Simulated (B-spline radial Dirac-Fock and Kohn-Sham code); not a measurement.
**What relativity does to the binding energies of Pa³⁰⁺**

System: protactinium as Pa³⁰⁺, configuration [Kr] 4d10 4f14 5s1.

Both columns are ΔSCF binding energies of the configuration average from a B-spline atomic structure program: non-relativistic Hartree-Fock with a point nucleus, and Dirac-Fock with a finite nucleus and the Coulomb interaction alone, averaged over the two j levels with weights 2j+1.

```
shell  Hartree-Fock (eV)  Dirac-Fock (eV)  shift (eV)  shift (%)
   1s            99654.3         114204.8   +14550.49     +14.60
   2s            18075.3          22095.6    +4020.35     +22.24
   2p            17485.5          18880.0    +1394.53      +7.98
   3s             5203.6           6249.7    +1046.10     +20.10
   3p             4917.0           5328.0     +411.00      +8.36
   3d             4388.8           4376.5      -12.33      -0.28
   4p             1788.8           1907.0     +118.23      +6.61
   4d             1543.0           1546.3       +3.29      +0.21
   4f             1204.0           1181.9      -22.12      -1.84
   5s              937.7           1034.8      +97.12     +10.36
```

Relativity binds 1s, 2s, 2p, 3s, 3p, 4p, 4d, 5s more strongly, among those listed most of all 2s in relative terms, and 3d, 4f more weakly, because the contracted s and p shells screen the nucleus better.

Values without a named source are computed, but for edge energies of neutral atoms, which are taken from tables.
